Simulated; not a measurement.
The polonium ion Po4+, [Hg]. Method: non-relativistic Kohn-Sham, exchange-only LDA, spin-polarised, spherical densities, point nucleus; computed with a radial shooting solver on a logarithmic mesh with Libxc functionals. Every spin shell is full or empty, so the densities are truly spherical. Functionals are evaluated on that one density, not self-consistently. Rank these exchange functionals by their error against the exact value of the orbitals, and give that value: LDA, B88, PBE, PBEsol, RPBE, PW91, PW86, OPTX, SOGGA, revTPSS.

Answer. Exact: -371.876 hartree. From best to worst, with 100 (|E| - |E exact|)/|E exact| (equal figures are ties): PW91 +0.03, B88 +0.05, RPBE -0.24, PBE -0.35, PW86 -0.42, revTPSS -0.91, PBEsol -1.78, SOGGA -1.78, OPTX +1.94, LDA -3.74.

Timing: the run behind this took 0.25 s (wall time) on one thread (processor not recorded).
